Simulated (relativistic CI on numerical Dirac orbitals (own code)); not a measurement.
Radial Dirac CI calculation of Zn⁷⁺: levels, rates and radial parameters.

Command:

```sh
python run_levels.py task.json out
```

Input:

```
atom Zn  Z=30  charge=7  electrons=23
nucleus A=64  rms_radius_fm=3.9283
hamiltonian dirac-coulomb  breit=on  qed=on  c_scale=1
orbitals kli  potential=per-configuration
slater_scale 1
correlation none
mixing on
configurations
  [Ar] 3d5
  [Ne] 3s2 3p5 3d6
  [Ar] 3d4 4s
  [Ne] 3s2 3p4 3d7
  [Ar] 3d4 4p
  [Ne] 3s 3p6 3d6
  [Ar] 3d3 4s2
  [Ar] 3d4 4d
  [Ar] 3d3 4s 4p
  [Ar] 3d3 4p2
  [Ar] 3d4 5s
  [Ne] 3p6 3d7
  [Ar] 3d4 4f
  [Ar] 3d3 4s 4d
  [Ar] 3d4 5p
  [Ar] 3d4 5d
  [Ar] 3d3 4p 4d
  [Ar] 3d4 6s
  [Ar] 3d4 5f
  [Ar] 3d4 5g
  [Ne] 3s2 3p5 3d5 4s
  [Ar] 3d4 6p
  [Ar] 3d4 6d
  [Ar] 3d3 4d2
  [Ne] 3s2 3p5 3d4 4s2
  [Ne] 3s2 3p5 3d5 4p
  [Ne] 3s 3p5 3d7
  [Ne] 3s2 3p5 3d4 4s 4p
  [Ne] 3s2 3p4 3d6 4s
  [Ne] 3s2 3p5 3d4 4p2
  [Ne] 3s2 3p5 3d5 4d
  [Ne] 3s 3p6 3d4 4s2
  [Ne] 3s 3p6 3d5 4s
  [Ne] 3s 3p6 3d5 5s
  [Ne] 3s 3p6 3d5 6s
end
```

Hardware: one thread of Neoverse-V1, on a shared host. Rates were computed among at most 60 levels.

Task: How large is the problem, and how long does it take?

Result: 15389 determinants at the lowest M give 15389 levels; 322 SCF iterations in all; about 42 s of CPU and 0.97 GiB at the peak.
